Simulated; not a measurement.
Cost and result up the ladder for ZrCp2Cl2 (C10H10Cl2Zr) (23 atoms). Total charge 0; singlet. Geometry: PBE-D4/def2-SVP.

Cartesian coordinates in Å:
```
Zr 0.069 0.656 -0.221
C -1.104 -0.809 1.469
C -2.082 0.105 0.987
C -1.720 1.414 1.436
C -0.518 1.308 2.180
C -0.116 -0.063 2.183
H -1.109 -1.895 1.322
H -2.960 -0.146 0.378
H -2.257 2.341 1.207
H 0.038 2.139 2.628
H 0.777 -0.471 2.673
C 1.239 -1.556 -0.487
C 2.136 -0.591 -1.020
C 1.538 -0.025 -2.186
C 0.282 -0.664 -2.390
C 0.082 -1.596 -1.334
H 1.411 -2.172 0.403
H 3.102 -0.301 -0.590
H 1.960 0.779 -2.800
H -0.429 -0.439 -3.193
H -0.790 -2.251 -1.212
Cl -1.343 1.948 -1.709
Cl 1.792 2.290 0.276
```

The program on 4 threads of Arm Neoverse V2 on a shared host. Times are rough, and most runs start from the orbitals of an earlier one. No level here is sound enough to serve as a yardstick. Binding counts from free atoms at the same level (Zr triplet, C triplet, H doublet, Cl doublet; other spins of the atoms weren't run), without zero-point energy or a counterpoise term.

In the def2 sets Zr takes a core potential; there is no spin–orbit coupling. B3LYP takes the VWN-RPA correlation. Correlated methods freeze 20 core orbitals; core or outer-core shells of Zr are correlated, in sets that lack core-valence functions. The rows differ in basis, and correlated rows in double-zeta sets carry the largest basis error.

Correlated methods converge slowly with the basis, most of all in double-zeta sets.

```json
{"level": "MP2/def2-SVP", "functions": "257", "wall time": "9.5 s", "binding energy per atom (eV)": "4.92", "remarks": "test for broken spin undecided"}
{"level": "PBE0-D4/def2-SVP", "functions": "257", "wall time": "11 s", "binding energy per atom (eV)": "5.09", "remarks": "–"}
{"level": "B3LYP-D4/def2-TZVP", "functions": "484", "wall time": "28 s", "binding energy per atom (eV)": "4.90", "remarks": "–"}
{"level": "PBE0-D4/def2-TZVP", "functions": "484", "wall time": "28 s", "binding energy per atom (eV)": "5.01", "remarks": "–"}
```
